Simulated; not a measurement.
Input (B3LYP-D3(BJ)/def2-TZVP):

Input:
```yaml
crystal:
  periodic: [false, false, false]
  atoms:
    - {symbol: Li, position_ang: [-0.99494668, -0.78588542, -0.80949540]}
    - {symbol: O, position_ang: [0.17818477, 0.15016773, 0.16876961]}
    - {symbol: H, position_ang: [0.81666144, 0.65981068, 0.70117498]}
basis:
  gaussian:
    orbitals: def2-TZVP
hamiltonian:
  xc: b3lyp
  dispersion: d3bj
total_charge: 1
magnetization: {spin_polarized: true, initial_magnetization: 1}
relax: {f_tol: 0.002, max_steps: 150}
```

Output:

```
Functional definition: B3LYP
integrals: 0.01 GiB planned
324 factors; their error is unknown
mean field: 0.11 GiB planned
mean field evaluation 1: about -2250.3304 eV, gradient 5.9e1 eV
mean field evaluation 2: about -2239.2079 eV, gradient 7.6e1 eV
mean field evaluation 4: about -2261.0836 eV, gradient 1.7e-1 eV
mean field evaluation 8: about -2261.0845 eV, gradient 1.5e-1 eV
mean field evaluation 16: about -2261.0846 eV, gradient 7.8e-6 eV
mean field evaluation 32: about -2261.0846 eV, gradient 9.0e-3 eV
mean field -2261.08459666 eV, -83.0933263092 hartree, gradient 2.8e-6 eV, S^2 0.752456; 1 other end points of the search recorded, 0 dependent functions left out
the calculation of the forces begins
reference -2261.08475236 eV, -83.0933320311 hartree; 6, 5 occupied and 45, 46 virtual orbitals, 324 factors
relax step   1: F+E_penalty+E_count = -2261.11561099 eV  Δ(F+E_penalty+E_count) = +0.000e0 eV  max|allowed force component| = 2.856e-1 eV/Å  Δτ_max = 0.0000 Å  (201 SCF iters, accepted)
these checks for a lower state are left out or cut short: starts, cluster_reference, orbital_swaps, neighbouring_geometries, increment
integrals: 0.01 GiB planned
324 factors; their error is unknown
mean field: 0.11 GiB planned
mean field evaluation 64: about -2261.0937 eV, gradient 3.3e-5 eV
mean field -2261.09372149 eV, -83.0936616404 hartree, gradient 2.0e-6 eV, S^2 0.752473; 0 other end points of the search recorded, 0 dependent functions left out
the calculation of the forces begins
reference -2261.09387806 eV, -83.0936673941 hartree; 6, 5 occupied and 45, 46 virtual orbitals, 324 factors
relax step   2: F+E_penalty+E_count = -2261.12463389 eV  Δ(F+E_penalty+E_count) = -9.023e-3 eV  max|allowed force component| = 1.849e-1 eV/Å  Δτ_max = 0.0172 Å  (141 SCF iters, accepted)
these checks for a lower state are left out or cut short: starts, cluster_reference, orbital_swaps, neighbouring_geometries, increment
integrals: 0.01 GiB planned
324 factors; their error is unknown
mean field: 0.11 GiB planned
mean field evaluation 96: about -2261.1012 eV, gradient 8.7e-8 eV
mean field -2261.10123563 eV, -83.0939377801 hartree, gradient 2.0e-6 eV, S^2 0.752494; 0 other end points of the search recorded, 0 dependent functions left out
the calculation of the forces begins
reference -2261.10139361 eV, -83.0939435854 hartree; 6, 5 occupied and 45, 46 virtual orbitals, 324 factors
relax step   3: F+E_penalty+E_count = -2261.13195518 eV  Δ(F+E_penalty+E_count) = -7.321e-3 eV  max|allowed force component| = 3.468e-2 eV/Å  Δτ_max = 0.0318 Å  (145 SCF iters, accepted)
these checks for a lower state are left out or cut short: starts, cluster_reference, orbital_swaps, neighbouring_geometries, increment
integrals: 0.01 GiB planned
324 factors; their error is unknown
mean field: 0.11 GiB planned
mean field evaluation 128: about -2261.1014 eV, gradient 9.0e-3 eV
mean field -2261.10136232 eV, -83.0939424357 hartree, gradient 2.0e-6 eV, S^2 0.752492; 0 other end points of the search recorded, 0 dependent functions left out
the calculation of the forces begins
reference -2261.10152044 eV, -83.0939482465 hartree; 6, 5 occupied and 45, 46 virtual orbitals, 324 factors
relax step   4: F+E_penalty+E_count = -2261.13204859 eV  Δ(F+E_penalty+E_count) = -9.341e-5 eV  max|allowed force component| = 5.655e-2 eV/Å  Δτ_max = 0.0060 Å  (149 SCF iters, accepted)
these checks for a lower state are left out or cut short: starts, cluster_reference, orbital_swaps, neighbouring_geometries, increment
integrals: 0.01 GiB planned
324 factors; their error is unknown
mean field: 0.11 GiB planned
mean field evaluation 160: about -2261.1014 eV, gradient 2.8e-6 eV
mean field -2261.10143533 eV, -83.0939451189 hartree, gradient 2.8e-6 eV, S^2 0.752496; 0 other end points of the search recorded, 0 dependent functions left out
the calculation of the forces begins
reference -2261.10159352 eV, -83.0939509321 hartree; 6, 5 occupied and 45, 46 virtual orbitals, 324 factors
relax step   5: F+E_penalty+E_count = -2261.13212101 eV  Δ(F+E_penalty+E_count) = -7.242e-5 eV  max|allowed force component| = 9.610e-4 eV/Å  Δτ_max = 0.0010 Å  (139 SCF iters, accepted)
these checks for a lower state are left out or cut short: starts, cluster_reference, orbital_swaps, neighbouring_geometries, increment
integrals: 0.01 GiB planned
324 factors; their error is unknown
mean field: 0.11 GiB planned
mean field -2261.10160353 eV, -83.0939513001 hartree, gradient 1.7e-10 eV, S^2 0.752500; 0 other end points of the search recorded, 0 dependent functions left out
the calculation of the forces begins
reference -2261.10176190 eV, -83.0939571199 hartree; 6, 5 occupied and 45, 46 virtual orbitals, 324 factors
relax step   6: F+E_penalty+E_count = -2261.13228957 eV  Δ(F+E_penalty+E_count) = -1.686e-4 eV  max|allowed force component| = 4.455e-2 eV/Å  Δτ_max = 0.0321 Å  (91 SCF iters, accepted)
these checks for a lower state are left out or cut short: starts, cluster_reference, orbital_swaps, neighbouring_geometries, increment
integrals: 0.01 GiB planned
324 factors; their error is unknown
mean field: 0.11 GiB planned
mean field -2261.10165808 eV, -83.0939533046 hartree, gradient 3.4e-6 eV, S^2 0.752496; 0 other end points of the search recorded, 0 dependent functions left out
the calculation of the forces begins
reference -2261.10181636 eV, -83.0939591213 hartree; 6, 5 occupied and 45, 46 virtual orbitals, 324 factors
relax step   7: F+E_penalty+E_count = -2261.13234980 eV  Δ(F+E_penalty+E_count) = -6.023e-5 eV  max|allowed force component| = 7.131e-3 eV/Å  Δτ_max = 0.0012 Å  (36 SCF iters, accepted)
these checks for a lower state are left out or cut short: starts, cluster_reference, orbital_swaps, neighbouring_geometries, increment
integrals: 0.01 GiB planned
324 factors; their error is unknown
mean field: 0.11 GiB planned
mean field evaluation 192: about -2261.0989 eV, gradient 7.4e-1 eV
mean field -2261.10175208 eV, -83.0939567592 hartree, gradient 2.1e-6 eV, S^2 0.752488; 0 other end points of the search recorded, 0 dependent functions left out
the calculation of the forces begins
reference -2261.10191029 eV, -83.0939625731 hartree; 6, 5 occupied and 45, 46 virtual orbitals, 324 factors
relax step   8: F+E_penalty+E_count = -2261.13246562 eV  Δ(F+E_penalty+E_count) = -1.158e-4 eV  max|allowed force component| = 7.862e-2 eV/Å  Δτ_max = 0.0163 Å  (41 SCF iters, accepted)
these checks for a lower state are left out or cut short: starts, cluster_reference, orbital_swaps, neighbouring_geometries, increment
integrals: 0.01 GiB planned
324 factors; their error is unknown
mean field: 0.11 GiB planned
mean field -2261.10367778 eV, -83.0940275273 hartree, gradient 2.2e-6 eV, S^2 0.752489; 0 other end points of the search recorded, 0 dependent functions left out
the calculation of the forces begins
reference -2261.10383677 eV, -83.0940333702 hartree; 6, 5 occupied and 45, 46 virtual orbitals, 324 factors
relax step   9: F+E_penalty+E_count = -2261.13446900 eV  Δ(F+E_penalty+E_count) = -2.003e-3 eV  max|allowed force component| = 5.355e-2 eV/Å  Δτ_max = 0.0720 Å  (39 SCF iters, accepted)
these checks for a lower state are left out or cut short: starts, cluster_reference, orbital_swaps, neighbouring_geometries, increment
integrals: 0.01 GiB planned
324 factors; their error is unknown
mean field: 0.11 GiB planned
mean field evaluation 224: about -2261.1048 eV, gradient 3.8e-5 eV
mean field -2261.10477508 eV, -83.0940678522 hartree, gradient 2.3e-6 eV, S^2 0.752494; 0 other end points of the search recorded, 0 dependent functions left out
the calculation of the forces begins
reference -2261.10493528 eV, -83.0940737396 hartree; 6, 5 occupied and 45, 46 virtual orbitals, 324 factors
relax step  10: F+E_penalty+E_count = -2261.13563717 eV  Δ(F+E_penalty+E_count) = -1.168e-3 eV  max|allowed force component| = 3.933e-3 eV/Å  Δτ_max = 0.0541 Å  (39 SCF iters, accepted)
these checks for a lower state are left out or cut short: starts, cluster_reference, orbital_swaps, neighbouring_geometries, increment
integrals: 0.01 GiB planned
324 factors; their error is unknown
mean field: 0.11 GiB planned
mean field -2261.10478958 eV, -83.0940683850 hartree, gradient 2.3e-6 eV, S^2 0.752494; 0 other end points of the search recorded, 0 dependent functions left out
the calculation of the forces begins
reference -2261.10494993 eV, -83.0940742778 hartree; 6, 5 occupied and 45, 46 virtual orbitals, 324 factors
relax step  11: F+E_penalty+E_count = -2261.13566303 eV  Δ(F+E_penalty+E_count) = -2.587e-5 eV  max|allowed force component| = 3.817e-4 eV/Å  Δτ_max = 0.0068 Å  (41 SCF iters, accepted)
integrals: 0.01 GiB planned
324 factors; their error is unknown
mean field: 0.11 GiB planned
mean field evaluation 256: about -2261.1048 eV, gradient 3.4e-6 eV
mean field -2261.10478958 eV, -83.0940683850 hartree, gradient 2.3e-6 eV, S^2 0.752494; 2 other end points of the search recorded, 0 dependent functions left out
the calculation of the forces begins
reference -2261.10494993 eV, -83.0940742778 hartree; 6, 5 occupied and 45, 46 virtual orbitals, 324 factors
Total energy: -2261.13582338 eV, -83.0952088565 hartree
Atom 0 at    -1.042141    -0.752330    -0.854374 Å, force     0.000024     0.000262     0.000001 eV/Å
Atom 1 at     0.269456     0.016833     0.260871 Å, force     0.000358    -0.000347     0.000347 eV/Å
Atom 2 at     0.772584     0.759590     0.653952 Å, force    -0.000382     0.000084    -0.000348 eV/Å
Dipole moment:    -0.690558    -0.249487    -0.599238 e Å
```
